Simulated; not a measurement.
## Nudged elastic band run: Cl3FGeH2S

Input:

```yaml
crystal:
  periodic: [false, false, false]
  atoms:
    - { symbol: Ge, position_ang: [0.328808, 0.056979, -0.271035] }
    - { symbol: F, position_ang: [0.136804, -0.088003, 1.435865] }
    - { symbol: Cl, position_ang: [2.414661, -0.028155, -0.638996] }
    - { symbol: Cl, position_ang: [-0.446212, 1.914134, -0.907895] }
    - { symbol: Cl, position_ang: [-0.628937, -1.588913, -1.19589] }
    - { symbol: S, position_ang: [-3.203607, 0.096852, 1.15922] }
    - { symbol: H, position_ang: [-3.211931, -1.234359, 0.941223] }
    - { symbol: H, position_ang: [-2.179885, -0.001338, 2.031806] }
basis:
  gaussian: { orbitals: def2-SVP }
hamiltonian:
  xc: pbe0
  dispersion: d4
neb:
  order_check: false
  images: 9
  f_tol: 0.05
  max_iterations: 60
  final_atoms:
    - { symbol: Ge, position_ang: [-0.59666752, -0.15839388, -0.60730612] }
    - { symbol: F, position_ang: [-0.40205593, 1.06772201, 2.49885229] }
    - { symbol: Cl, position_ang: [1.11178838, -1.04370251, 0.30084695] }
    - { symbol: Cl, position_ang: [-0.34385894, 1.92440402, -0.91420041] }
    - { symbol: Cl, position_ang: [-0.85940082, -1.10359444, -2.50541918] }
    - { symbol: S, position_ang: [-2.41172428, -0.441471, 0.63426182] }
    - { symbol: H, position_ang: [-2.11081637, -1.73519514, 0.89221944] }
    - { symbol: H, position_ang: [-1.17756352, 0.61742794, 2.25504322] }
  initial_path:
    images:
      - { positions_ang: [[0.328808, 0.056979, -0.271035], [0.136804, -0.088003, 1.435865], [2.414661, -0.028155, -0.638996], [-0.446212, 1.914134, -0.907895], [-0.628937, -1.588913, -1.19589], [-3.203607, 0.096852, 1.15922], [-3.211931, -1.234359, 0.941223], [-2.179885, -0.001338, 2.031806]] }
      - { positions_ang: [[0.26326763, 0.04649782, -0.21591397], [0.10746575, -0.06938937, 1.55560007], [2.35143834, -0.01935019, -0.65587372], [-0.56704681, 1.89333427, -0.87449056], [-0.70925604, -1.63369243, -1.10468942], [-3.04750092, 0.07578234, 1.08648736], [-3.20346124, -1.16461057, 0.75292141], [-1.9852057, -0.00137487, 2.01025683]] }
      - { positions_ang: [[0.19772727, 0.03601663, -0.16079294], [0.07812749, -0.05077575, 1.67533513], [2.28821568, -0.01054538, -0.67275145], [-0.68788162, 1.87253453, -0.84108611], [-0.78957509, -1.67847185, -1.01348884], [-2.89139484, 0.05471268, 1.01375473], [-3.19499149, -1.09486213, 0.56461982], [-1.79052641, -0.00141173, 1.98870765]] }
      - { positions_ang: [[0.1321869, 0.02553545, -0.10567191], [0.04878924, -0.03216212, 1.7950702], [2.22499302, -0.00174056, -0.68962917], [-0.80871643, 1.8517348, -0.80768167], [-0.86989413, -1.72325128, -0.92228825], [-2.73528876, 0.03364302, 0.94102209], [-3.18652173, -1.0251137, 0.37631823], [-1.59584711, -0.0014486, 1.96715848]] }
      - { positions_ang: [[0.06664653, 0.01505426, -0.05055087], [0.01945099, -0.0135485, 1.91480526], [2.16177036, 0.00706425, -0.70650689], [-0.92955124, 1.83093507, -0.77427722], [-0.95021317, -1.76803071, -0.83108767], [-2.57918268, 0.01257336, 0.86828946], [-3.17805198, -0.95536526, 0.18801664], [-1.40116782, -0.00148547, 1.9456093]] }
      - { positions_ang: [[0.00110617, 0.00457308, 0.00457016], [-0.00988726, 0.00506513, 2.03454033], [2.0985477, 0.01586906, -0.72338461], [-1.05038605, 1.81013533, -0.74087278], [-1.03053222, -1.81281013, -0.73988709], [-2.4230766, -0.0084963, 0.79555682], [-3.16958222, -0.88561683, -0.00028496], [-1.20648852, -0.00152234, 1.92406013]] }
      - { positions_ang: [[-0.11844857, -0.02802031, -0.1178051], [-0.088321, 0.2175965, 2.12740272], [1.90119584, -0.19604525, -0.5185383], [-0.90908063, 1.83298907, -0.77553831], [-0.99630594, -1.670967, -1.09299351], [-2.42080614, -0.09509124, 0.76329782], [-2.95782905, -1.05553249, 0.17821592], [-1.20070352, 0.12226772, 1.99025675]] }
      - { positions_ang: [[-0.23800331, -0.0606137, -0.24018036], [-0.16675473, 0.43012788, 2.22026511], [1.70384397, -0.40795957, -0.31369199], [-0.76777521, 1.85584281, -0.81020383], [-0.96207966, -1.52912386, -1.44609993], [-2.41853567, -0.18168618, 0.73103882], [-2.74607588, -1.22544815, 0.3567168], [-1.19491852, 0.24605777, 2.05645336]] }
      - { positions_ang: [[-0.35755804, -0.0932071, -0.36255561], [-0.24518846, 0.64265926, 2.31312751], [1.50649211, -0.61987388, -0.10884568], [-0.62646978, 1.87869654, -0.84486936], [-0.92785338, -1.38728072, -1.79920634], [-2.41626521, -0.26828112, 0.69877982], [-2.53432271, -1.39536382, 0.53521768], [-1.18913352, 0.36984783, 2.12264998]] }
      - { positions_ang: [[-0.47711278, -0.12580049, -0.48493087], [-0.3236222, 0.85519064, 2.4059899], [1.30914024, -0.83178819, 0.09600064], [-0.48516436, 1.90155028, -0.87953489], [-0.8936271, -1.24543758, -2.15231276], [-2.41399475, -0.35487606, 0.66652082], [-2.32256954, -1.56527948, 0.71371856], [-1.18334852, 0.49363788, 2.1888466]] }
      - { positions_ang: [[-0.59666752, -0.15839388, -0.60730612], [-0.40205593, 1.06772201, 2.49885229], [1.11178838, -1.04370251, 0.30084695], [-0.34385894, 1.92440402, -0.91420041], [-0.85940082, -1.10359444, -2.50541918], [-2.41172428, -0.441471, 0.63426182], [-2.11081637, -1.73519514, 0.89221944], [-1.17756352, 0.61742794, 2.25504322]] }
```

Command:

```bash
$ dft run input.yaml --threads 4 --pin off --max-ram 5120MiB --backend cpu --events-out ev --progress --plain --runs-dir out
```

Output, in part (warnings, iteration lines, the closing report on the highest movable image, with atoms numbered from 0):

```
NEB end point (image 0): max|allowed force component| = 1.411e-2 eV/Å (the criterion of neb.relax_end_points is 1.000e-2)
NEB end point (image 10): max|allowed force component| = 2.410e-2 eV/Å (the criterion of neb.relax_end_points is 1.000e-2)
NEB iter   1: max|band force component| = 9.630e0 eV/Å  barrier→ = 4.1242 eV  barrier← = 4.0704 eV  Δτ_max = 0.2000 Å  (294 SCF iters)
NEB iter   2: max|band force component| = 3.527e0 eV/Å  barrier→ = 2.3794 eV  barrier← = 2.3255 eV  Δτ_max = 0.2000 Å  (284 SCF iters)
NEB iter   3: max|band force component| = 1.348e0 eV/Å  barrier→ = 1.5370 eV  barrier← = 1.4831 eV  Δτ_max = 0.2000 Å  (266 SCF iters)
NEB iter   4: max|band force component| = 9.667e-1 eV/Å  barrier→ = 1.2929 eV  barrier← = 1.2390 eV  Δτ_max = 0.2000 Å  (263 SCF iters)
NEB iter   5: max|band force component| = 1.178e0 eV/Å  barrier→ = 1.2200 eV  barrier← = 1.1662 eV  Δτ_max = 0.0991 Å  (267 SCF iters)
NEB iter   6: max|band force component| = 1.344e0 eV/Å  barrier→ = 1.1317 eV  barrier← = 1.0778 eV  Δτ_max = 0.0501 Å  (265 SCF iters)
NEB iter   7: max|band force component| = 5.988e-1 eV/Å  barrier→ = 1.0320 eV  barrier← = 0.9781 eV  Δτ_max = 0.1008 Å  (265 SCF iters)
NEB iter   8: max|band force component| = 2.314e0 eV/Å  barrier→ = 1.1389 eV  barrier← = 1.0850 eV  Δτ_max = 0.0502 Å  (266 SCF iters)
NEB iter   9: max|band force component| = 3.920e-1 eV/Å  barrier→ = 1.1366 eV  barrier← = 1.0827 eV  CI = image 4  Δτ_max = 0.0993 Å  (265 SCF iters)
NEB iter  10: max|band force component| = 2.031e-1 eV/Å  barrier→ = 1.1086 eV  barrier← = 1.0547 eV  CI = image 4  Δτ_max = 0.1013 Å  (266 SCF iters)
NEB iter  11: max|band force component| = 2.485e-1 eV/Å  barrier→ = 1.1105 eV  barrier← = 1.0566 eV  CI = image 4  Δτ_max = 0.0502 Å  (263 SCF iters)
NEB iter  12: max|band force component| = 1.473e-1 eV/Å  barrier→ = 1.0955 eV  barrier← = 1.0416 eV  CI = image 4  Δτ_max = 0.0270 Å  (268 SCF iters)
NEB iter  13: max|band force component| = 7.786e-2 eV/Å  barrier→ = 1.0944 eV  barrier← = 1.0405 eV  CI = image 4  Δτ_max = 0.0199 Å  (259 SCF iters)
NEB iter  14: max|band force component| = 3.164e-2 eV/Å  barrier→ = 1.0936 eV  barrier← = 1.0397 eV  CI = image 4  Δτ_max = 0.0000 Å  (494 SCF iters)
Total energy: -107624.44558699 eV, -3955.1254248527 hartree
Atom 0 at    -0.344092     0.039750    -0.175782 Å, force    -0.002088    -0.014836     0.015577 eV/Å
Atom 1 at    -0.154652     0.048570     1.805262 Å, force     0.014385    -0.005155    -0.015286 eV/Å
Atom 2 at     1.799054    -0.197641    -0.219848 Å, force     0.004230    -0.001300    -0.005098 eV/Å
Atom 3 at    -0.590688     2.013251    -0.967003 Å, force     0.001635     0.011946     0.002251 eV/Å
Atom 4 at    -0.868471    -1.639681    -1.433918 Å, force    -0.001077     0.004987    -0.002134 eV/Å
Atom 5 at    -2.581313     0.071895     0.853245 Å, force     0.013045     0.011642    -0.011054 eV/Å
Atom 6 at    -2.732049    -1.271458     0.837446 Å, force     0.006880    -0.016259     0.015933 eV/Å
Atom 7 at    -1.318087     0.062511     1.854894 Å, force    -0.037011     0.008975    -0.000190 eV/Å
Dipole moment:    -0.450135    -0.187671     0.282797 e Å
```

The forces met the threshold. A vibrational analysis at the climbing image gives one clearly imaginary mode, 680i cm⁻¹: a first-order saddle point. The orbitals stay closed-shell, which can raise the energy where a bond breaks towards radicals; this wasn't checked here.

Final band (atoms are numbered from 1 in the order of the input):

```csv
image,path coordinate (Å),energy (eV),Ge1–F2 (Å),S6–H8 (Å),Ge1–S6 (Å)
0,0.00,0.00,1.72,1.35,3.81
1,0.47,0.03,1.73,1.35,3.51
2,0.94,0.21,1.74,1.35,3.08
3,1.41,0.60,1.80,1.38,2.69
4,1.88,1.09,1.99,1.61,2.46
5,2.45,0.74,2.43,1.96,2.31
6,3.02,0.40,2.93,2.09,2.25
7,3.59,0.17,3.40,2.19,2.22
8,4.16,0.10,3.63,2.28,2.22
9,4.73,0.07,3.50,2.29,2.21
10,5.30,0.05,3.35,2.30,2.22
```

Run time: 6.6 min on 4 threads of Arm Neoverse V1, on a shared host, peak memory 0.42 GiB.
